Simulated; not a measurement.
Neutral francium, 87 electrons, occupied as [Rn] 7s1. All-electron calculation, scalar-relativistic Kohn-Sham, PBE, spin-unpolarised, spherical densities, finite nucleus; Fermi nuclear charge, rms radius 5.6951 fm. Program: a radial shooting solver on a logarithmic mesh with Libxc functionals.

Radial electron density D(r) = 4 pi r^2 rho(r):

```
   r/bohr * D(r) (the largest magnitude, 167, reaches the edge; | marks zero)
 0.003524 |                       *
 0.004892 |                               *
 0.006791 |                                     *
 0.009427 |                                        *
  0.01319 |                                      *
  0.01831 |                                   *
  0.02542 |                                       *
  0.03529 |                                                  *
  0.04899 |                                                      *
    0.068 |                                             *
   0.0944 |                                             *
    0.131 |                                                    *
   0.1819 |                                     *
   0.2546 |                               *
   0.3534 |                                  *
   0.4906 |                  *
    0.681 |          *
   0.9453 |       *
    1.312 |   *
    1.822 | *
    2.529 |*
    3.511 *
    4.912 *
    6.819 *
    9.467 *
    13.14 *
```

D(r) has 4 maxima, at r = 0.00958, 0.0459, 0.127, 0.321 bohr, and minima at 0.0189, 0.0811, 0.228 bohr, inside which lie 1.86, 10.91, 30.04 electrons.

The run behind this took 0.16 s of wall time on one thread (processor not recorded).
